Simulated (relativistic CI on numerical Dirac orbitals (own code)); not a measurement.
Level scheme of Ts91+

Computed by Dirac-Coulomb-Breit CI, orbitals from a KLI potential per configuration, model QED, unscaled Slater integrals (own radial code, finite nucleus).

CI space (outside the closed core [Ne]): 3s2.3p6.3d8, 3s2.3p5.3d9, 3s2.3p4.3d10, 3s.3p6.3d9, 3s2.3p6.3d7.4s, 3p6.3d10, 3s.3p5.3d10, 3s2.3p6.3d7.4p, 3s2.3p6.3d7.4d, 3s2.3p4.3d9.4s, 3s2.3p5.3d8.4s, 3s2.3p6.3d6.4s2, 3s2.3p6.3d7.4f, 3s2.3p4.3d9.4p, 3s2.3p6.3d6.4s.4p, 3s2.3p5.3d8.4p. Levels of other configurations are missing.

```csv
No.,Configuration,Term,J,E (10³ cm⁻¹),%,Next component (%)
41,3d7(4P).4s,5P,3,39949.9,51,28 3D
42,3d7(2H).4s,1H,5,39967.2,60,39 3H
43,3d7(4P).4s,3P,1,39983.5,49,19 5P
44,3d7(2P).4s,3P,0,40006.2,100,
45,3d7(4P).4s,3P,2,40010.5,42,21 1D
46,3d7(2F).4s,3F,4,40085.1,66,16 3G
47,3d7(2F).4s,3F,3,40101.9,51,26 3G
48,3d7(2F).4s,1F,3,40147.6,44,28 3D
49,3d7(2F).4s,3F,2,40158.1,57,18 1D
50,3d7(2D).4s,3D,1,40438.5,88,6 1P
51,3d7(2D).4s,3D,2,40451.9,53,36 1D
52,3d7(4F).4p,5G°,4,41410.7,34,23 3G°
53,3d7(4F).4p,5F°,3,41416.6,29,23 5D°
54,3d7(2H).4p,3I°,5,41473.8,28,26 3G°
55,3d7(4F).4p,3F°,4,41505.7,24,24 5D°
56,3d7(2H).4p,3I°,6,41572.3,39,33 1I°
57,3d7(2D).4p,3F°,2,41574.1,29,18 5G°
58,3d7(2P).4p,3D°,1,41575.7,38,30 5D°
59,3s2.3p6.3d7.4p,3D°,2,41589.1,20,19 5D°
60,3d7(2P).4p,3P°,0,41595.5,43,40 5D°
61,3d7(2H).4p,3G°,5,41620.0,60,20 3H°
62,3d7(4P).4p,3D°,3,41649.5,31,20 3F°
63,3d7(2P).4p,3D°,1,41660.5,34,19 5P°
64,3d7(2F).4p,3G°,4,41728.4,31,28 1G°
65,3d7(2F).4p,3F°,3,41742.9,33,28 3G°
66,3d7(2F).4p,1F°,3,41803.8,29,27 3G°
67,3d7(2F).4p,3F°,2,41816.1,25,24 3D°
68,3d7(2D).4p,3F°,2,42071.2,66,21 1D°
69,3d7(2D).4p,3D°,1,42133.7,46,31 1P°
70,3s.3p6.3d9,3D,3,43249.0,100,
71,3s.3p6.3d9,1D,2,43456.6,56,43 3D
72,3s2.3p5.3d9,3F°,2,43948.3,74,20 1D°
73,3s2.3p5.3d9,3D°,1,44499.5,49,34 1P°
74,3d7(4F).4s,5F,3,44612.3,49,24 3D
75,3d7(4F).4s,5F,2,44625.2,55,14 3F
76,3d7(4F).4s,3F,2,44701.4,38,32 5P
77,3d7(2P).4s,3P,1,44702.2,40,31 5F
78,3d7(2G).4s,3G,5,44707.8,38,29 3H
79,3d7(2H).4s,3H,4,44714.8,44,35 3G
80,3d7(2G).4s,1G,4,44755.7,39,34 3F
81,3d7(2G).4s,3G,3,44766.2,48,30 3F
82,3d7(4P).4s,3P,1,44776.3,41,28 1P
83,3d7(4P).4s,3P,0,44805.8,100,
84,3p5.3d8(3F)<4G°>.4s,5G°,6,44944.1,83,17 3H°
85,3p5.3d8(3F)<4G°>.4s,3G°,5,45054.8,67,16 5G°
86,3d7(2D).4s,3D,3,45145.9,61,15 5P
87,3p5.3d8(1D)<2D°>.4s,3D°,3,45159.7,56,18 5P°
88,3p5.3d8(1D)<2F°>.4s,3F°,4,45168.4,51,40 5D°
89,3d7(2D).4s,1D,2,45179.5,37,24 3D
90,3p5.3d8(1D)<2D°>.4s,1D°,2,45213.2,32,28 3D°
91,3p5.3d8(3F)<4F°>.4s,5F°,5,45222.3,55,39 3G°
92,3p5.3d8(3P)<4D°>.4s,3D°,3,45248.8,33,30 1F°
93,3p5.3d8(3F)<4F°>.4s,3F°,4,45308.3,46,22 1G°
94,3p5.3d8(1D)<2P°>.4s,3P°,0,45444.6,65,26 1S°
95,3p5.3d8(1D)<2P°>.4s,3P°,1,45470.3,40,27 3S°
96,3p5.3d8(3F)<2F°>.4s,3F°,4,45633.4,47,38 5D°
97,3p5.3d8(3F)<4D°>.4s,3D°,3,45669.5,31,24 1F°
98,3p5.3d8(1S)<2P°>.4s,3P°,2,45680.6,60,17 3D°
99,3p5.3d8(3F)<2D°>.4s,3D°,3,45700.8,60,12 3F°
100,3p5.3d8(3F)<2D°>.4s,1D°,2,45731.5,37,24 3D°
101,3p5.3d8(1S)<2P°>.4s,1P°,1,45740.6,41,29 3P°
102,3p5.3d8(1S)<2P°>.4s,3P°,2,45829.8,46,18 3D°
103,3p5.3d8(1S)<2P°>.4s,1P°,1,45871.6,31,29 3D°
104,3d7(4F).4p,5G°,3,46260.9,42,27 3F°
105,3d7(4F).4p,3D°,2,46270.4,26,24 5F°
106,3d7(2P).4p,3D°,1,46337.6,32,28 5D°
107,3d7(2H).4p,3I°,5,46340.9,39,22 1H°
108,3d7(2G).4p,3H°,4,46367.8,34,31 3G°
109,3d7(4F).4p,3D°,2,46379.5,30,21 5D°
110,3d7(4P).4p,5D°,0,46390.8,44,40 3P°
```

Energies count from the lowest computed level; ° marks odd parity. Percentages are summed over parent terms; the parents shown are those of the largest component, closed shells are left out there, and <> holds an intermediate term.

The mean weight of the leading LS term, summed over parents, in these 70 levels is 47 %, and that of the leading jj configuration (from the same eigenvectors) 100 %, so jj coupling describes them better and the LS labels are nominal.

At this charge energies of transitions that change n are usually good to better than 1 %, and those within a shell (Δn = 0) to a few per cent.

LS names give the leading component of a level, which can be under half, so a name can repeat, a term be missing and a line seem to break the LS rules.

The run behind this took 0.74 s (wall time) on one thread (processor not recorded).
